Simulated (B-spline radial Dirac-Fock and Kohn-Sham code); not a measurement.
# L-shell conversion coefficients of Mc against transition energy

Method: a Dirac-Hartree-Slater potential of the neutral atom with a Latter tail (no hole, which puts coefficients of high multipoles low close above an edge), finite nucleus with surface currents. Computed with a radial B-spline solver. Subshells within 1 keV of threshold and pair formation are left out.

```csv
energy (keV),E1,E3,E5,M1,M3,M5
50,0.875,51000,2.55e+06,327,505000,1.93e+08
65.5,0.460,12100,845000,148,93400,2.61e+07
67.5,0.428,10300,730000,135,77600,2.08e+07
100,0.167,1290,87900,42.8,7400,1.09e+06
132,0.0868,307,17300,19.1,1540,141000
169,0.0491,88.5,3970,9.38,407,23900
173,0.0466,78.8,3450,8.77,360,20300
200,0.0337,38.7,1460,5.78,172,7400
350,0.0104,2.91,58.8,1.18,12.5,198
355,0.0101,2.73,54.4,1.13,11.8,182
499,0.00532,0.660,8.96,0.434,2.92,26.1
500,0.00530,0.655,8.87,0.431,2.90,25.8
556,0.00438,0.432,5.20,0.320,1.93,14.7
614,0.00368,0.296,3.20,0.242,1.33,8.87
698,0.00295,0.185,1.75,0.169,0.839,4.73
1000,0.00164,0.0551,0.363,0.0611,0.250,0.949
1050,0.00151,0.0473,0.298,0.0532,0.214,0.776
1130,0.00135,0.0378,0.222,0.0432,0.170,0.577
1320,0.00105,0.0239,0.123,0.0277,0.106,0.316
1540,0.000824,0.0155,0.0708,0.0177,0.0671,0.180
2000,0.000547,0.00783,0.0298,0.00824,0.0322,0.0745
```

Question: How fast do they fall between 1320 and 2000 keV?

Answer: As powers of the energy: E1 E^-1.57, E3 E^-2.68, E5 E^-3.41, M1 E^-2.92, M3 E^-2.86, M5 E^-3.48.
